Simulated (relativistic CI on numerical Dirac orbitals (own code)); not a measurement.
Slater and spin-orbit integrals, U⁵⁺

Computed by Dirac-Coulomb-Breit CI, separate exchange-only KLI orbitals for each configuration, model QED (radiative potential, 1s self-energy scaled to tabulated hydrogen-like ionisation energies), valence Slater integrals scaled by 0.85, P86 correlation energy added to each configuration (own radial code, finite nucleus).

Slater integrals F^k, G^k are unscaled and averaged over j, outside the closed core [Xe] 4f14 5d10; ζ comes from projecting the Hamiltonian with its Breit term on Σ l·s of the shell.

- 5f 6s2 6p6: ζ(5f) = 2044.7 cm⁻¹; <r>(5f) = 1.277, <r^2>(5f) = 1.918 (bohr units).
- 6s2 6p6 6d: ζ(6d) = 3359.2 cm⁻¹; <r>(6d) = 2.164, <r^2>(6d) = 5.232 (bohr units).
- 5f 6s2 6p5 6d: ζ(5f) = 2055.7, F^2(5f,6p) = 61092, G^2(5f,6p) = 41313, G^4(5f,6p) = 30835, ζ(6p) = 58389, F^2(5f,6d) = 40753, F^4(5f,6d) = 22937, G^1(5f,6d) = 22230, G^3(5f,6d) = 17981, G^5(5f,6d) = 13988, F^2(6p,6d) = 50720, G^1(6p,6d) = 55745, G^3(6p,6d) = 35774, ζ(6d) = 3319.3 cm⁻¹; <r>(5f) = 1.263, <r^2>(5f) = 1.872, <r>(6p) = 1.67, <r^2>(6p) = 3.112, <r>(6d) = 2.19, <r^2>(6d) = 5.361 (bohr units).

In this model ζ of a weakly bound d, f or g electron outside closed shells comes out too small, for d by up to a factor of two or three and at times with the wrong sign; that of an outer p electron is too small as well.

Averages of the first 10 configurations, taken without configuration mixing, which lowers the lowest level and can move excited configurations by several eV; other configurations of the list can lie among them:

```json
{"Configuration": "5f 6s2 6p6", "Parity": "odd", "States": "14", "Average energy above the lowest level (eV)": "0.7"}
{"Configuration": "6s2 6p6 6d", "Parity": "even", "States": "10", "Average energy above the lowest level (eV)": "12.0"}
{"Configuration": "6s2 6p6 7s", "Parity": "even", "States": "2", "Average energy above the lowest level (eV)": "17.9"}
{"Configuration": "5f 6s2 6p5 6d", "Parity": "even", "States": "840", "Average energy above the lowest level (eV)": "30.0"}
{"Configuration": "5f2 6s2 6p5", "Parity": "odd", "States": "546", "Average energy above the lowest level (eV)": "19.9"}
{"Configuration": "6s2 6p6 5g", "Parity": "even", "States": "18", "Average energy above the lowest level (eV)": "43.0"}
{"Configuration": "6s2 6p6 7p", "Parity": "odd", "States": "6", "Average energy above the lowest level (eV)": "26.1"}
{"Configuration": "5f 6s2 6p5 6f", "Parity": "odd", "States": "1176", "Average energy above the lowest level (eV)": "52.4"}
{"Configuration": "6s2 6p6 7d", "Parity": "even", "States": "10", "Average energy above the lowest level (eV)": "35.8"}
{"Configuration": "6s2 6p6 8s", "Parity": "even", "States": "2", "Average energy above the lowest level (eV)": "36.9"}
```

The calculation behind this took 2.4 s of wall time on one thread of Intel Xeon Platinum 8488C (Sapphire Rapids). The host was shared with other jobs.
